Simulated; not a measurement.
PBE against FCI for [AlH2]+, multiplicity 1. Each level is taken at its own relaxed geometries (where no basis is named, cc-pVTZ; correlated levels with the program's default frozen cores; DFT functionals carry a dispersion term only where D3 is named).

The structure compared is the lowest at FCI among those that both levels reach and that pass the checks made (modes over 15 cm⁻¹, clear bonding, no singlet with degenerate open orbitals and, where defined, T1 under 0.022 for singlets or 0.03 for open shells and <S²> within 0.1 of the pure value). Its geometry at FCI:

```xyz
3

Al     0.0000     0.0000     0.0000
H      0.0000     0.0000     1.5521
H      0.0000     0.0000    -1.5521
```
Charge +1, spin multiplicity 1.

```json
[
 {"quantity": "mean Al–H bond (Å)", "HF": "1.541", "PBE": "1.566", "r2SCAN": "1.553", "MP2": "1.544", "CCSD(T)": "1.552", "FCI": "1.552", "PBE − FCI": "+0.014"},
 {"quantity": "highest mode (cm⁻¹)", "HF": "2219", "PBE": "2058", "r2SCAN": "2123", "MP2": "2183", "CCSD(T)": "2126", "FCI": "2124", "PBE − FCI": "-67"},
 {"quantity": "harmonic zero-point energy (kcal/mol)", "HF": "7.96", "PBE": "7.34", "r2SCAN": "7.56", "MP2": "7.80", "CCSD(T)": "7.60", "FCI": "7.59", "PBE − FCI": "-0.24"}
]
```

The ab initio and DFT runs are restricted. FCI started from a stationary point reached with frozen-core CCSD(T)/cc-pVTZ. Only some starts were tried; other isomers or loose complexes may lie lower. Modes are matched by rank, not by symmetry. 

Full CI is exact within this basis and frozen core, and small bases are far from the limit. Differences are taken before rounding.
FCI: Full CI is exact only within this basis and frozen core, and gives the lowest state of the symmetry of its starting determinant.
Bonds are judged by distance (1.2 times the sum of covalent radii, 1.32 for bridging hydrogen, 1.5 where pieces are held stiffly; atoms across a flat four-ring of two O, N, S or halogen bridges, and doubly bridged s-block atoms, are not joined).
